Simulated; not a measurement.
Consider the redistribution: `[F][GeH]1[CH2][NH]1` + `CB(O)[SiH3]` → `[SiH3][GeH]1[CH2][NH]1` + `CB(O)F`.

Computed with an electronic-structure code on PBE0-D4/def2-TZVP structures; ΔE is electronic, products minus reactants. CCSD(T)/CBS adds triple-zeta CCSD(T) − MP2 to the extrapolated MP2 energy (def2 sets, frozen cores). DFT in def2-TZVPP. For Ge outer-core shells are correlated without core-valence functions, which leaves a few kJ/mol of doubt a bond. Scalar relativity is left out up to krypton. One conformer a species, not always the lowest.

`[F][GeH]1[CH2][NH]1`:

Cartesian coordinates in Å:
```
F -0.383 2.181 0.438
Ge -0.843 0.532 0.135
C 0.497 -0.526 -0.698
N 0.304 -0.753 0.775
H -2.339 0.416 0.353
H 0.275 -1.389 -1.319
H 1.386 0.016 -1.015
H 1.104 -0.477 1.331
```

`CB(O)[SiH3]`:

Cartesian coordinates in Å:
```
C 0.594 1.197 0.977
B -0.239 -0.035 0.495
O -1.094 -0.606 1.383
Si -0.068 -0.783 -1.401
H 1.667 0.997 0.878
H 0.400 2.066 0.339
H 0.384 1.469 2.014
H -1.578 -1.358 1.032
H -0.974 -1.953 -1.609
H 1.324 -1.237 -1.683
H -0.415 0.243 -2.425
```

`[SiH3][GeH]1[CH2][NH]1`:

Cartesian coordinates in Å:
```
Si 1.050 0.829 1.397
Ge 0.495 0.087 -0.765
C -0.899 -1.244 -0.905
N -1.362 0.119 -1.163
H 2.348 0.261 1.844
H -0.036 0.354 2.296
H 1.131 2.312 1.465
H 1.317 0.443 -2.004
H -0.905 -1.889 -1.779
H -1.216 -1.744 0.008
H -1.923 0.471 -0.394
```

`CB(O)F`:

Cartesian coordinates in Å:
```
C -0.541 0.019 0.866
B 0.159 -0.109 -0.521
O 1.347 0.483 -0.785
F -0.419 -0.825 -1.498
H -0.700 -0.971 1.303
H 0.032 0.624 1.569
H -1.534 0.464 0.749
H 1.655 0.316 -1.681
```

Question: Is it downhill or uphill in electronic energy at CCSD(T)/CBS, and by how much? (An estimate is asked.)

Answer: the program gave: Downhill: ΔE = -162.4 kJ/mol.

Question: What do these levels give: PBE-D4, PBE0-D4, ωB97X-V, PBE, r2SCAN, HF/def2-TZVPP, CCSD(T)/def2-TZVPP, HF/def2-QZVPP, SCS-MP2/def2-QZVPP, HF/CBS(def2), MP2/CBS(def2), CCSD/CBS(def2)? (Estimate.)

Answer: the program gave: PBE-D4 -156.6, PBE0-D4 -161.2, ωB97X-V -149.6, PBE -156.1, r2SCAN -162.5, HF/def2-TZVPP -156.1, CCSD(T)/def2-TZVPP -160.8, HF/def2-QZVPP -153.4, SCS-MP2/def2-QZVPP -158.3, HF/CBS(def2) -153.1, MP2/CBS(def2) -167.6, CCSD/CBS(def2) -161.7 kJ/mol.

Largest T1 diagnostic among the species: 0.013.

From PBE to PBE0 (25 % exact exchange), in def2-TZVPP and without D4, ΔE moves by −4.6 kJ/mol. In def2-TZVPP, CCSD(T) changes the Hartree–Fock value by −4.7 kJ/mol (the triples alone add −0.7 kJ/mol) and MP2 changes it by −9.9 kJ/mol.

Wall times of runs on species here (8 to 11 atoms): PBE-D4/def2-TZVPP single point (4 runs), 2.9 to 3.9 s each on 2 to 4 threads; PBE0-D4/def2-TZVPP single point (4 runs), 3.5 to 4.2 s each on 2 to 4 threads; wB97X-V/def2-TZVPP single point (4 runs), 9.5 to 12 s each on 2 to 4 threads; PBE0-D4/def2-TZVP relaxation (4 runs), 35 to 63 s each on 2 to 4 threads; CCSD(T)/def2-TZVPP single point (4 runs), 81 s to 4.9 min each on 2 to 4 threads; PBE0-D4/def2-TZVP vibrational analysis (3 runs), 2.2 to 3.1 min each on 2 threads. They ran on Arm Neoverse V1 or Intel Xeon Platinum 8259CL (where recorded). Some hosts were shared with other jobs. The program was a development build.
